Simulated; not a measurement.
Consider the ligand exchange at the In–C bond: `O=C[SiH2][CH2][InH2]` + `CC(C)(C)N` → `CC(C)(C)[NH][InH2]` + `C[SiH2]C=O`.

Calculated with an electronic-structure code (gas phase, PBE0-D4/def2-TZVP geometries, no zero-point term in ΔE). CBS: MP2 limit from def2 TZ/QZ plus the TZ coupled-cluster correction, frozen cores. DFT in def2-TZVPP. B3LYP here is the variant with VWN-RPA as its local correlation; programs differ in this. def2 core potentials past Kr. For In outer-core shells are correlated without core-valence functions, which leaves a few kJ/mol of doubt a bond. One conformer a species, not always the lowest.

```
             level  ΔE (kcal/mol)  difference from CCSD(T)/CBS
            PBE-D4           -7.4                          0.6
           PBE0-D4           -6.2                          1.8
          B3LYP-D4           -8.2                         -0.2
           ωB97X-V           -7.1                          0.9
            r2SCAN           -7.3                          0.7
              PBE0           -5.5                          2.5
             B3LYP           -6.9                          1.1
    MP2/def2-TZVPP           -7.8                          0.2
     HF/def2-QZVPP           -4.9                          3.1
SCS-MP2/def2-QZVPP           -7.9                          0.1
       CCSD(T)/CBS           -8.0                            0
```

Largest T1 diagnostic among the species: 0.015.

From PBE to PBE0 (25 % exact exchange), in def2-TZVPP and without D4, ΔE moves by +1.1 kcal/mol. In def2-TZVPP, CCSD(T) changes the Hartree–Fock value by −2.7 kcal/mol (the triples alone add −0.7 kcal/mol) and MP2 changes it by −3.0 kcal/mol. The D4 term adds −1.3 kcal/mol with B3LYP and −0.7 kcal/mol with PBE0; it sums over pairs of atoms, weighted by their polarisabilities, and B3LYP, whose exchange is more repulsive, gets the larger term.

CCSD(T)/CBS has its own doubt, a few kJ/mol and more with outer-core shells, so smaller differences from it don't rank the levels.

Wall times of runs on species here (10 to 18 atoms): PBE-D4/def2-TZVPP single point (4 runs), 3 to 5.5 s each on 2 to 4 threads, plus one NVIDIA H100 GPU for 2 of the runs; B3LYP-D4/def2-TZVPP single point (4 runs), 3.8 to 11 s each on 2 to 4 threads, plus one NVIDIA H100 GPU for 2 of the runs; PBE0-D4/def2-TZVP relaxation (4 runs), 34 to 69 s each on 2 to 4 threads, plus one NVIDIA H100 GPU for 2 of the runs; PBE0-D4/def2-TZVP vibrational analysis (2 runs), 2.4 to 5.1 min each on 2 to 4 threads. They ran on AMD EPYC 7R13 or Arm Neoverse V2 (where recorded). Some hosts and some GPUs were shared, so the times are rough. The program was a development build.
